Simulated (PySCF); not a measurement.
**Question.** Give a GFN2-xTB geometry of `C#C[C@@H]1C[C@]1(CF)S[SiH3]`.

**Answer.** 
```xyz
18
C6H9FSSi angstrom
C      1.3179    1.7484    2.0451
C      1.0520    0.6788    1.5760
C      0.7285   -0.5770    0.9812
C      1.6475   -1.1598   -0.0600
C      0.3040   -0.6429   -0.4740
C     -0.7711   -1.6298   -0.8416
F     -1.9820   -1.2561   -0.2974
S      0.2818    0.8752   -1.4545
Si    -1.5612    1.7737   -0.7873
H      1.5576    2.6748    2.4737
H      0.2253   -1.2644    1.6540
H      1.8200   -2.2262   -0.0678
H      2.5037   -0.5682   -0.3462
H     -0.9134   -1.6729   -1.9261
H     -0.5503   -2.6291   -0.4503
H     -2.6611    1.1534   -1.5134
H     -1.6433    1.5666    0.6479
H     -1.3645    3.1618   -1.1710
```

Orientation and origin are arbitrary. Atoms count from 1 in this order. S8 (sulfur bonded to C and Si) is bent (angle 101.1°). The C–C distances run from 1.198 Å (C1≡C2, drawn triple) to 1.517 Å (C3–C5, drawn single), a spread of 0.319 Å. The 3-membered ring C3–C4–C5 has internal angles of 59.4° to 60.7°. Of the pairs four or more bonds apart, F7···Si9 is among the closest relative to their van der Waals radii: 3.10 Å, 87 % of the sum of Bondi's values.

Bonds between heavy atoms (Å): C1≡C2 1.198, C2–C3 1.427, C3–C4 1.506, C4–C5 1.498, C5–C6 1.505, C6–F7 1.379, C5–S8 1.807, S8–Si9 2.156, C3–C5 1.517.

Computed geometry: GFN2-xTB, gas phase.

Point group: C1 (no symmetry element, even within 0.4 Å). Whether it is a minimum is left open (no frequencies). The numbers are those of one conformer (C4–C5–C6–F7 137°, C4–C5–S8–Si9 -147°).

Time and hardware: the PBE0/pcSseg-1 NMR shielding run behind this (18 atoms in its input) took 67 s of wall time on one thread (processor not recorded).
